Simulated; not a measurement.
Results of a calculation; reference values are marked as such.
The francium ion Fr4+, configuration [Hg] 6p2 7s1 (not the ground configuration). Code: a radial shooting solver on a logarithmic mesh with Libxc functionals. Model: scalar-relativistic Kohn-Sham, r2SCAN, spin-unpolarised, spherical densities, finite nucleus; meta-GGA in the generalised Kohn-Sham scheme; Fermi nuclear charge, rms radius 5.6951 fm.

Local quantities along the radius. ELF = 1/(1 + alpha^2) is the electron localisation function; alpha = (tau - tau_W)/tau_unif compares the Pauli kinetic energy density with that of the uniform gas; -r V(r) is the screened charge that the Kohn-Sham potential presents (atomic units). tau is taken from the large components.

r (bohr),ELF,alpha,-r V(r)
0.0005778,1.000,0.01884,86.73
0.0007893,1.000,0.02025,86.60
0.001078,1.000,0.02241,86.43
0.001473,0.999,0.02574,86.19
0.002013,0.999,0.03100,85.87
0.002728,0.998,0.03942,85.45
0.003726,0.997,0.05455,84.87
0.005091,0.993,0.08355,84.10
0.006955,0.979,0.1451,83.09
0.009501,0.922,0.2904,81.77
0.01298,0.709,0.6413,80.01
0.01773,0.395,1.238,77.70
0.02423,0.365,1.318,74.96
0.0331,0.614,0.7922,71.60
0.04485,0.743,0.5877,67.53
0.06128,0.558,0.8899,62.47
0.08372,0.351,1.359,56.53
0.1144,0.620,0.7823,50.26
0.1562,0.661,0.7159,43.16
0.2135,0.297,1.537,35.54
0.2916,0.604,0.8098,28.53
0.3984,0.681,0.6845,21.79
0.5443,0.331,1.422,16.15
0.7376,0.547,0.9101,12.20
1.008,0.626,0.7722,9.027
1.377,0.404,1.215,6.903
1.881,0.381,1.274,5.756
2.569,0.110,2.843,4.949
3.51,0.267,1.655,5.013
4.795,0.829,0.4538,4.548
6.551,0.874,0.3805,3.154

On this mesh the ELF has minima near r = 0.021, 0.084, 0.21, 0.54, 3.0 bohr, which separate the shells, and maxima near 0.045 (0.74), 0.13 (0.71), 0.34 (0.71), 0.87 (0.66), 5.6 (0.89).

Cost: the run behind this needed 0.14 s (wall time) on one thread (processor not recorded).
